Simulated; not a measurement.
The numbers below are computed, except where a source is named.
All-electron atom: Ru XIII in [Ne] 3s2 3p5 3d10 4s2 4p3 (not the ground configuration). Code: a radial shooting solver on a logarithmic mesh with Libxc functionals. Model: scalar-relativistic Kohn-Sham, PBEsol, spin-polarised, spherical densities, finite nucleus; open shells are filled with parallel spins first (spin-orbit coupling, left out, can overturn this in heavy ions); Fermi nuclear charge, rms radius 4.4809 fm.

Normalised radial functions P(r) = r R(r), r in bohr:

r,4p up
0.003977,0.0085
0.005138,0.0135
0.006584,0.0209
0.008437,0.0322
0.01081,0.0491
0.01397,0.0749
0.0179,0.1108
0.02293,0.1600
0.02963,0.2260
0.03796,0.3022
0.04865,0.3808
0.06234,0.4411
0.08053,0.4489
0.1032,0.3617
0.1322,0.1520
0.1695,-0.1651
0.2189,-0.5091
0.2805,-0.6911
0.3595,-0.5590
0.4606,-0.0741
0.595,0.6107
0.7625,1.1128
0.9771,1.1797
1.262,0.8184
1.617,0.3751
2.073,0.1063
2.656,0.0165

4p up: eigenvalue -266.77 eV, 2 radial nodes at r = 0.150, 0.474 bohr, <r> = 0.944 bohr, 90 % of the charge inside 1.35 bohr.

The calculation behind this took 0.19 s on one thread (processor not recorded).
